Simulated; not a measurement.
The structure below was handed to an optimiser as a first guess. H8O2Si3 (intended: SMILES O[Si](O)([SiH3])[SiH3]), H7 moved onto O1.

```xyz
13

O     -0.1564    -1.5620     1.1714
Si     0.0571    -0.5931    -0.2291
O      0.3497    -1.6022    -1.5867
Si     1.7943     0.7756     0.0762
Si    -1.7795     0.6283    -0.5811
H     -0.9151    -2.1589     0.9504
H      0.6698    -1.3978     1.7465
H      3.0078    -0.0200     0.3127
H      1.5340     1.6392     1.2373
H      1.9733     1.6057    -1.1241
H     -1.5877     1.4570    -1.7804
H     -2.0171     1.4943     0.5830
H     -2.9301    -0.2660    -0.7761
```
Charge 0, spin multiplicity 1.

### Question
Does this structure survive relaxation with B3LYP (VWN5)/def2-TZVP, restricted as run, and what comes out?

### Answer
After 41 energy evaluations the energy has fallen by 51.9 kcal/mol and it keeps the bonding that the shown geometry already has, which is not the intended one. The end point (C1): minimum.

Final geometry:
```xyz
13

O     -0.2213    -1.5698     1.1470
Si     0.0319    -0.4490    -0.5965
O      0.2252    -1.7100    -1.4678
Si     1.9382     0.8157     0.0659
Si    -2.0332     0.7119    -0.5573
H     -0.1124    -2.3832     0.6102
H      0.4911    -1.5547     1.8033
H      2.7564    -0.0070     1.0010
H      1.5713     2.0696     0.7743
H      2.7666     1.1555    -1.1149
H     -2.0740     1.6639    -1.6961
H     -2.1711     1.4918     0.7007
H     -3.1688    -0.2345    -0.6698
```

Another start of this set ends 47.2 kcal/mol lower at this level (the intended structure, SMILES O[Si](O)([SiH3])[SiH3]; Cs). Bonds are judged by distance (1.2 times the sum of covalent radii, 1.32 for bridging hydrogen, 1.5 where pieces are held stiffly; atoms across a flat four-ring of two O, N, S or halogen bridges, and doubly bridged s-block atoms, are not joined).

The first relaxation and Hessian took about 19 core-minutes (a rough figure).
